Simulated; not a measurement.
Values are calculated unless marked as measured or tabulated.
Species: Sn4+. Configuration: [Ar] 3d10 4s1.5 4p6 4d10 4f0.5 (fractional occupations, a model configuration).

Code: a radial shooting solver on a logarithmic mesh with Libxc functionals. Model: scalar-relativistic Kohn-Sham, PBEsol, spin-unpolarised, spherical densities, finite nucleus; Fermi nuclear charge, rms radius 4.6519 fm.

Energy parts (Ry):
| part | energy |
|---|---|
| total | -12335.86200 |
| kinetic | 12877.97663 |
| electron-nucleus | -29673.63019 |
| Hartree | 4780.81616 |
| exchange-correlation | -321.02461 |

Orbitals (lengths in bohr, moments of r in powers of bohr; <r^-3> diverges for s and p1/2):
orbital  occ.  eigenvalue (Ry)      <r^4>     <r^2>  <r^-3>
1s          2        -2135.002  3.410e-06  0.001144       -
2s          2        -325.4279  0.0005932   0.01859       -
2p          6        -292.5820  0.0004265   0.01467    4694
3s          2        -65.70802    0.02649    0.1318       -
3p          6        -54.97211    0.02801    0.1324   869.4
3d         10        -38.42743    0.02545    0.1174   119.6
4s        1.5        -13.34067     0.8343    0.7503       -
4p          6        -10.07229      1.187    0.8795   159.8
4d         10         -5.30264      2.876     1.294   15.66
5s          0         -3.55338      28.75     4.467       -
5p          0         -2.78904      50.59     5.899   22.98
4f        0.5         -1.41763      147.7     9.039  0.3311

The highest occupied level is 4f at -19.288 eV. The configuration is held as typed, so some empty levels lie below it. The density falls to 0.001 e/bohr^3 at r = 3.30 bohr. Summed over all electrons, <r^2> = 26.22 bohr^2, which gives a Langevin (diamagnetic) susceptibility term of -20.8 x 10^-6 cm^3/mol.

Time and hardware: the calculation behind this took 0.1 s of wall time on one thread (processor not recorded).
